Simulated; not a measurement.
Exchange energies: the exact (Fock) value of the Kohn-Sham orbitals and density-functional approximations, as 100 (|E| - |E exact|)/|E exact|, negative where the magnitude is too small. Species: Th4+ [Rn]; Ga3+ [Ar] 3d10; F2+ [He] 2s2 2p3; B+ [He] 2s2; Mc [Rn] 5f14 6d10 7s2 7p3. Calculated with a radial shooting solver on a logarithmic mesh with Libxc functionals: non-relativistic Kohn-Sham, PBE, spin-polarised, spherical densities, point nucleus. Every spin shell is full or empty, so the densities are truly spherical. Functionals are evaluated on that one density, not self-consistently.

functional	Th4+	Ga3+	F2+	B+	Mc
exact (hartree)	-414.734	-72.7703	-9.18532	-3.48367	-620.459
LDA	-3.66	-5.79	-10.26	-12.96	-3.26
revPBE	-0.30	-0.06	-0.06	+0.29	-0.30
RPBE	-0.27	+0.02	+0.16	+0.64	-0.28
WC	-0.64	-0.92	-2.34	-3.04	-0.57
B86b	-0.05	+0.21	-0.12	-0.10	-0.07
G96	+0.43	+0.46	-0.10	-0.16	+0.44
EV93	-0.59	+0.34	+2.62	+4.73	-0.63
TPSS	-0.50	+0.11	+0.28	+0.50	-0.54
SCAN	0.00	+0.33	+0.05	-0.26	-0.08
r2SCAN	-0.24	+0.09	-0.10	-0.32	-0.29
MS2	-0.71	-0.27	+0.27	+0.59	-0.72
Tao-Mo	-0.87	-0.48	+0.14	+0.66	-0.85
TASK	-1.77	-2.44	-2.59	-2.47	-1.61
MVS	+0.02	+0.12	-0.30	-0.46	-0.01

Timing: 5 timed runs behind this took 0.06 to 0.26 s of wall time each (median 0.11 s), on one thread (processor not recorded).
